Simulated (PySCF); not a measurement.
Job file and geometry (Å, from PBE0-D3(BJ)/def2-SVP) of an NMR shielding run on SMILES N(BN)C=O, CH5BN2O, GIAO PBE0/pcSseg-1 NMR shielding, non-relativistic, gas phase in PySCF; density fitting, a coarse starting grid and PySCF grid level 2 are the driver's defaults:

```
{"job": {"kind": "nmr", "xc": "PBE0", "basis": "pcSseg-1"}, "charge": 0, "multiplicity": 1}
N     -1.367866    -0.074618    -0.446428
B     -0.726356     0.181396     0.757729
N      0.718800     0.366600     0.810066
C      1.582972     0.313074    -0.244545
O      1.272576     0.097761    -1.394800
H     -0.834500    -0.138696    -1.307893
H     -2.365349    -0.208726    -0.517352
H     -1.333466     0.260881     1.799826
H      1.151861     0.556454     1.705246
H      2.646478     0.491369     0.047829
```

**Question.** What does the program print?

**Answer.** 
```
coarse grid: 8488 points
cycle   1  E = -250.3049755143  dE =  7.053e-01  |g| = 8.342e-01  |ddm| = 2.657e+00
cycle   2  E = -249.8533896644  dE =  4.516e-01  |g| = 1.722e+00  |ddm| = 1.929e+00
cycle   3  E = -250.4345424078  dE = -5.812e-01  |g| = 2.088e-01  |ddm| = 1.515e+00
cycle   4  E = -250.4426926529  dE = -8.150e-03  |g| = 8.517e-02  |ddm| = 1.868e-01
cycle   5  E = -250.4440835367  dE = -1.391e-03  |g| = 1.487e-02  |ddm| = 5.094e-02
cycle   6  E = -250.4441352594  dE = -5.172e-05  |g| = 3.419e-03  |ddm| = 1.220e-02
cycle   7  E = -250.4441377705  dE = -2.511e-06  |g| = 7.003e-04  |ddm| = 3.248e-03
final grid: 82472 points
cycle   8  E = -250.4761734974  dE = -8.165e-06  |g| = 1.203e-02  |ddm| = 1.710e-02
cycle   9  E = -250.4761017883  dE =  7.171e-05  |g| = 2.293e-02  |ddm| = 2.021e-02
cycle  10  E = -250.4762006018  dE = -9.881e-05  |g| = 2.146e-03  |ddm| = 1.440e-02
cycle  11  E = -250.4762014952  dE = -8.933e-07  |g| = 2.501e-04  |ddm| = 1.439e-03
cycle  12  E = -250.4762015075  dE = -1.232e-08  |g| = 1.179e-04  |ddm| = 2.424e-04
cycle  13  E = -250.4762015106  dE = -3.053e-09  |g| = 2.708e-05  |ddm| = 8.640e-05
cycle  14  E = -250.4762015107  dE = -1.247e-10  |g| = 1.158e-05  |ddm| = 1.986e-05
converged SCF energy = -250.4762015107

GIAO shielding tensors (ppm)
atom      isotropic    diamagn.    paramagn.     s11        s22        s33       span
  0 N      166.210     319.656    -153.445     70.939    209.832    217.860    146.921
  1 B       75.487     196.490    -121.003     37.196     78.718    110.546     73.350
  2 N      103.789     326.336    -222.546    -45.453    170.565    186.256    231.709
  3 C       16.899     244.697    -227.798    -80.556     42.348     88.905    169.461
  4 O     -129.514     402.054    -531.568   -451.509   -247.429    310.395    761.903
  5 H       25.017      32.270      -7.253     16.872     25.412     32.768     15.897
  6 H       27.759      30.170      -2.412     23.490     24.857     34.929     11.439
  7 H       27.053      29.857      -2.805     24.750     27.114     29.295      4.545
  8 H       26.055      32.157      -6.102     23.597     26.093     28.474      4.877
  9 H       22.992      26.214      -3.222     19.074     23.248     26.653      7.579
```

Size and cost of the density-fitted run: 110 basis functions, 5.4 s wall time on 1 thread of an x86-64 server CPU, shared host.
